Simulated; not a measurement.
Problem. All-electron atom: Lr55+ in [Kr] 4d10 4f2. All-electron calculation, scalar-relativistic Kohn-Sham, PBE, spin-unpolarised, spherical densities, point nucleus. Program: a radial shooting solver on a logarithmic mesh with Libxc functionals. Some entries of the table are withheld. Estimate them.

orbital  occ.  eigenvalue (Ry)  <r^2> (bohr^2)
1s          2        -11551.35             (1)
2s          2        -2426.038             (2)
2p          6        -1957.596        0.002640
3s          2              (3)         0.01739
3p          6        -655.6333             (4)
3d         10        -567.0091             (5)
4s          2        -342.1567         0.07195
4p          6        -297.4870             (6)
4d         10        -262.5984         0.08546
4f          2        -232.2956         0.07142

Solution. 
(1) 1s <r^2> (bohr^2): 0.0001855
(2) 2s <r^2> (bohr^2): 0.002731
(3) 3s eigenvalue (Ry): -783.0189
(4) 3p <r^2> (bohr^2): 0.01963
(5) 3d <r^2> (bohr^2): 0.01645
(6) 4p <r^2> (bohr^2): 0.08400

Time and hardware: the run behind this needed 0.11 s (wall time) on one thread (processor not recorded).
